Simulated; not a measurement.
Starting geometry of a relaxation: [Zn(OH)]+ (intended: SMILES [OH][Zn+]), all coordinates scaled by 0.88.

```xyz
3

Zn    -0.7587    -0.5989    -0.6382
O      0.3353    -0.1291     0.2454
H      0.4235     0.7280     0.3927
```
Charge +1, spin multiplicity 1.

Question: Describe the outcome of relaxing it with frozen-core CCSD(T)/def2-TZVP, restricted as run.

Answer: After 7 energy evaluations the energy has fallen by 41.9 kcal/mol and the intended bonds are there. The end point (Cs): minimum.

Final geometry:
```xyz
3

Zn    -0.8855    -0.6811    -0.7432
O      0.4191    -0.1412     0.3086
H      0.4666     0.8223     0.4345
```

Frozen core orbitals: 6, fewer than the noble-gas cores hold. Bonds are judged by distance (1.2 times the sum of covalent radii, 1.32 for bridging hydrogen, 1.5 where pieces are held stiffly; atoms across a flat four-ring of two O, N, S or halogen bridges, and doubly bridged s-block atoms, are not joined).
